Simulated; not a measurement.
Results of a calculation; reference values are marked as such.
Task: All-electron atom: Ac in [Rn] 6d1 7s2 (the NIST ground configuration). Level of theory: Dirac Kohn-Sham, PBE, spin-unpolarised, spherical densities, point nucleus; open shells are shared between the two j in proportion to 2j + 1 (a radial shooting solver on a logarithmic mesh with Libxc functionals). Some entries of the table are withheld. Estimate them.

| orbital | occ. | eigenvalue (eV) | r(max) (bohr) | <r> (bohr) |
|---|---|---|---|---|
| 1s1/2 | 2 | -106891.1 | (1) | 0.01432 |
| 2s1/2 | 2 | -19710.87 | 0.05100 | 0.05941 |
| 2p1/2 | 2 | -18981.28 | 0.03671 | 0.04832 |
| 2p3/2 | 4 | -15729.84 | 0.04527 | 0.05815 |
| 3s1/2 | 2 | -4913.926 | 0.1438 | 0.1545 |
| 3p1/2 | 2 | -4583.715 | 0.1334 | 0.1455 |
| 3p3/2 | 4 | -3841.239 | 0.1504 | 0.1632 |
| 3d3/2 | 4 | (2) | 0.1160 | 0.1410 |
| 3d5/2 | 6 | (3) | 0.1206 | 0.1463 |
| 4s1/2 | 2 | -1220.650 | 0.3208 | 0.3374 |
| 4p1/2 | 2 | -1073.634 | 0.3172 | 0.3365 |
| 4p3/2 | 4 | -883.4496 | 0.3507 | 0.3724 |
| 4d3/2 | 4 | -647.9942 | 0.3393 | 0.3710 |
| 4d5/2 | 6 | -612.7586 | 0.3491 | 0.3819 |
| 4f5/2 | 6 | -304.2502 | 0.3000 | 0.3761 |
| 4f7/2 | 8 | -295.3763 | 0.3043 | 0.3817 |
| 5s1/2 | 2 | -261.5385 | 0.6750 | 0.7148 |
| 5p1/2 | 2 | -206.2969 | 0.6979 | 0.7480 |
| 5p3/2 | 4 | -163.6592 | 0.7700 | 0.8281 |
| 5d3/2 | 4 | -83.3461 | 0.8440 | 0.9450 |
| 5d5/2 | 6 | -77.1770 | 0.8685 | 0.9745 |
| 6s1/2 | 2 | -40.3466 | 1.465 | 1.603 |
| 6p1/2 | 2 | -25.0725 | 1.614 | 1.810 |
| 6p3/2 | 4 | -18.3709 | 1.809 | 2.049 |
| 7s1/2 | 2 | -3.9480 | 3.765 | 4.344 |
| 6d3/2 | 0.4 | -2.4779 | 2.587 | 3.448 |
| 6d5/2 | 0.6 | -2.1011 | 2.721 | 3.658 |

Result: 
(1) 1s1/2 r(max) (bohr): 0.008600
(2) 3d3/2 eigenvalue (eV): -3313.907
(3) 3d5/2 eigenvalue (eV): -3160.825

The run behind this took 0.22 s on one thread (processor not recorded).
